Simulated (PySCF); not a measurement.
# Rn (radon, neutral) across methods

[Rn], closed-shell 1S. Computed with PySCF 2.14 in aug-cc-pVTZ-PP with one added diffuse shell each of d, f type with ECP60MDF (6s5p5d3f, 67 functions), with scalar relativity through the core potential.

```tsv
method	E (hartree)	mean ε 5d (eV)	mean ε 6s (eV)	mean ε 6p (eV)	Σ⟨r²⟩ (bohr²)	⟨S²⟩
PBE	-288.7108	-45.977	-21.702	-7.737	69.88	0.000
MN15	-288.0965	-48.231	-25.316	-9.475	69.65	0.000
r2SCAN	-288.8184	-47.155	-22.364	-8.070	69.47	0.000
wB97X-V	-288.6817	-51.357	-26.738	-11.228	69.49	0.000
M06-L	-288.8128	-47.393	-21.796	-7.551	70.18	0.000
UHF	-287.54278	-56.805	-29.135	-11.632	69.96	0.000
PBE0	-288.7067	-48.925	-23.842	-8.942	69.54	0.000
LDA	-288.3669	-45.931	-22.004	-7.903	69.84	0.000
CAM-B3LYP	-288.6929	-50.292	-25.525	-10.219	69.83	0.000
```

Energies and moments cover only the electrons outside the core potential. Spin-orbit coupling, which splits the p, d and f shells strongly at this Z, is absent.
